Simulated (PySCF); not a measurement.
A series of related compounds: SMILES [PH2+](CC#C)CCCC, [C₇H₁₄P]+; `CCCC[PH2+]C(C)(C)C`, [C₈H₂₀P]+; `OC[PH2+]CCCC`, [C₅H₁₄OP]+; SMILES [PH2+](CCCC)CCOC, [C₇H₁₈OP]+; `C(CCC)[PH2+]CC#N`, [C₆H₁₃NP]+.

How the numbers were obtained: structure optimised with PBE0-D3(BJ)/def2-SVP, shieldings: GIAO KT2/pcSseg-1, in PySCF 2.14 (a single conformation, non-relativistic, fast rotation and ring inversion assumed for equivalent nuclei, no solvent).

δ = σ(ref) − σ, references computed at the same level: $^{31}$P (σ = 325.43 ppm) against H3PO4.

Task: How does the $^{31}$P shift change along the series?

Result: 
```
          compound                          change  δ (ppm)  HOMO–LUMO gap (eV)
    C#CC[PH2+]CCCC                            base    -41.2                5.28
CCCC[PH2+]C(C)(C)C       propargyl replaced by tBu    -24.3                6.36
      CCCC[PH2+]CO     propargyl replaced by CH2OH    -45.6                5.95
    CCCC[PH2+]CCOC  propargyl replaced by C2H4OCH3    -59.0                5.25
    CCCC[PH2+]CC#N     propargyl replaced by CH2CN    -45.1                5.75
```

Timing: 5 timed runs behind this (KT2/pcSseg-1 NMR shielding; inputs of 21 to 29 atoms) took 39 s to 2.3 min of wall time each (median 51 s), on one thread of various Arm Neoverse and Intel Xeon processors. The hosts were shared with other jobs.
